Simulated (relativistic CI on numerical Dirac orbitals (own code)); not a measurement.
Method of calculation: Dirac-Coulomb-Breit CI, orbitals from a KLI potential per configuration, model QED (radiative potential, 1s self-energy scaled to tabulated hydrogen-like ionisation energies up to Z = 110 and extrapolated), unscaled Slater integrals (own radial code, finite nucleus).

The strongest absorption lines from the ground level of an ion, among the configurations computed and to levels below about 21600 eV (vacuum wavelength in Å, gf): 0.7624 (0.019), 0.8014 (0.073), 0.8237 (5.7e-05), 0.9922 (0.028), 1.1380 (0.28), 2.5041 (0.00046), 2.8942 (1.3), 42.236 (0.029).

(1) Which ion is it?
A. Ts105+
B. Hs96+
C. Ts107+
D. Es87+

Answers

(1) A. Ts105+ has 12 electrons and the ground level 3s2 1S_0; the strongest line goes to 3s 3p 1P°_1. The pattern of lines fixes the number of electrons, and along that sequence the line energies rise steadily with the charge (about as its square where n changes within one kind of shell, about linearly where n is kept but much faster in heavy ions where fine structure, which grows about as Z⁴, sets the gap, and irregularly where shells cross), which fixes Z. Configurations outside the model, such as inner-shell arrays, can give stronger lines. At this charge energies of transitions that change n are usually good to better than 1 %, and those within a shell (Δn = 0) to a few per cent.

LS names give the leading component of a level, which can be under half, so a name can repeat, a term be missing and a line seem to break the LS rules.

Run time: the calculation behind this took 1.2 s of wall time on one thread (processor not recorded).
